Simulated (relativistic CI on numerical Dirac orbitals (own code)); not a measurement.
Level scheme of Ds XVIII

Computed by Dirac-Coulomb-Breit CI, orbitals from a KLI potential per configuration, a model potential for QED, unscaled Slater integrals (own radial code, finite nucleus).

Configuration list (outside the closed core [Xe] 4f14 5d10 6p6): 5f7 6s2, 5f9, 5f8 6s, 5f6 6s2 7s, 5f5 6s2 7s2, 5f7 7s2. Levels of other configurations are missing.

The lowest level is 5f7 6s2 6P°_7/2, with 28 % of that term; Hund's rules for 5f7 6s2 give 8S° with J = 7/2, of which the calculation keeps J, while another term leads.

| No. | Configuration | Term | J | E (eV) | % | Lifetime (s) | jj configuration (%) |
| --- | --- | --- | --- | --- | --- | --- | --- |
| 1 | 5f7 6s2 | 6P° | 7/2 | 0.0000 | 28 |  | 5f7/2 (60) |
| 2 | 5f7 6s2 | 8S° | 7/2 | 3.7791 | 27 | 6.81e-04 | 5f5/2^5 5f7/2^2 (41) |
| 3 | 5f7 6s2 | 6D° | 5/2 | 6.4891 | 21 | 2.83e-04 | 5f5/2^5 5f7/2^2 (86) |
| 4 | 5f7 6s2 | 4H° | 9/2 | 6.7410 | 23 | 7.05e-04 | 5f5/2^5 5f7/2^2 (93) |
| 5 | 5f7 6s2 | 4H° | 7/2 | 7.5650 | 18 | 6.41e-04 | 5f5/2^5 5f7/2^2 (62) |
| 6 | 5f7 6s2 | 4K° | 17/2 | 7.6658 | 32 |  | 5f5/2^5 5f7/2^2 (88) |
| 7 | 5f7 6s2 | 6P° | 3/2 | 8.1653 | 32 | 1.19e-02 | 5f5/2^5 5f7/2^2 (64) |
| 8 | 5f7 6s2 | 6I° | 11/2 | 8.2489 | 24 | 2.16e-02 | 5f5/2^5 5f7/2^2 (80) |
| 9 | 5f7 6s2 | 6I° | 13/2 | 8.6880 | 22 | 9.20e-01 | 5f5/2^5 5f7/2^2 (81) |
| 10 | 5f7 6s2 | 6F° | 9/2 | 9.1003 | 16 | 2.44e-03 | 5f5/2^5 5f7/2^2 (75) |
| 11 | 5f7 6s2 | 6I° | 15/2 | 9.4197 | 33 | 1.68e-02 | 5f5/2^5 5f7/2^2 (65) |
| 12 | 5f7 6s2 | 4D° | 7/2 | 9.8311 | 25 | 2.91e-04 | 5f5/2^5 5f7/2^2 (52) |
| 13 | 5f7 6s2 | 6D° | 5/2 | 10.2210 | 20 | 7.41e-04 | 5f5/2^5 5f7/2^2 (63) |
| 14 | 5f7 6s2 | 6G° | 11/2 | 10.4956 | 24 | 9.37e-03 | 5f5/2^5 5f7/2^2 (76) |
| 15 | 5f7 6s2 | 6H° | 13/2 | 11.3597 | 20 | 9.83e-03 | 5f5/2^5 5f7/2^2 (77) |
| 16 | 5f7 6s2 | 6D° | 9/2 | 11.4533 | 26 | 4.46e-04 | 5f5/2^4 5f7/2^3 (79) |
| 17 | 5f7 6s2 | 4D° | 3/2 | 11.4765 | 29 | 1.93e-03 | 5f5/2^5 5f7/2^2 (58) |
| 18 | 5f7 6s2 | 4G° | 7/2 | 11.5908 | 19 | 1.17e-03 | 5f5/2^5 5f7/2^2 (61) |
| 19 | 5f7 6s2 | 6I° | 17/2 | 12.1583 | 35 | 5.79e-04 | 5f5/2^4 5f7/2^3 (84) |
| 20 | 5f7 6s2 | 6P° | 5/2 | 12.1945 | 38 | 1.98e-04 | 5f5/2^4 5f7/2^3 (66) |
| 21 | 5f7 6s2 | 6I° | 11/2 | 12.4244 | 36 | 5.80e-04 | 5f5/2^4 5f7/2^3 (76) |
| 22 | 5f7 6s2 | 4D° | 1/2 | 12.4662 | 49 | 8.50e-03 | 5f5/2^5 5f7/2^2 (55) |
| 23 | 5f7 6s2 | 6D° | 7/2 | 12.5295 | 21 | 3.41e-04 | 5f5/2^4 5f7/2^3 (63) |
| 24 | 5f7 6s2 | 6I° | 13/2 | 12.9369 | 41 | 8.57e-04 | 5f5/2^4 5f7/2^3 (66) |
| 25 | 5f7 6s2 | 6D° | 3/2 | 13.0072 | 23 | 2.83e-04 | 5f5/2^4 5f7/2^3 (81) |
| 26 | 5f7 6s2 | 4G° | 9/2 | 13.0566 | 21 | 3.40e-03 | 5f5/2^5 5f7/2^2 (65) |
| 27 | 5f7 6s2 | 6D° | 1/2 | 13.1238 | 49 | 3.85e-04 | 5f5/2^4 5f7/2^3 (70) |
| 28 | 5f7 6s2 | 6I° | 15/2 | 13.3910 | 30 | 8.07e-04 | 5f5/2^4 5f7/2^3 (58) |
| 29 | 5f7 6s2 | 4N° | 19/2 | 13.9932 | 36 | 1.12e-03 | 5f5/2^4 5f7/2^3 (97) |
| 30 | 5f7 6s2 | 4G° | 9/2 | 14.0589 | 21 | 4.87e-04 | 5f5/2^4 5f7/2^3 (79) |

Energies count from the lowest computed level; ° marks odd parity; lifetimes are radiative, by E1, M1, E2, M2 decay to levels of this space only; some are left blank where a channel outside the calculation adds to the decay or the decay crosses a small, uncertain gap. Filled j subshells are mostly left out of the jj labels.

The mean weight of the leading LS term, summed over parents, in these 30 levels is 28 %, and that of the leading jj configuration (from the same eigenvectors) 71 %, so jj coupling describes them better and the LS labels are nominal.

At this charge energies of transitions that change n are usually good to better than 1 %, and those within a shell (Δn = 0) to a few per cent. Terms inside the open d or f shell come out 10 to 20 % too wide with unscaled integrals.

LS names give the leading component of a level, which can be under half, so a name can repeat, a term be missing and a line seem to break the LS rules.

Timing: the calculation behind this took 1.8 s on one thread (processor not recorded).
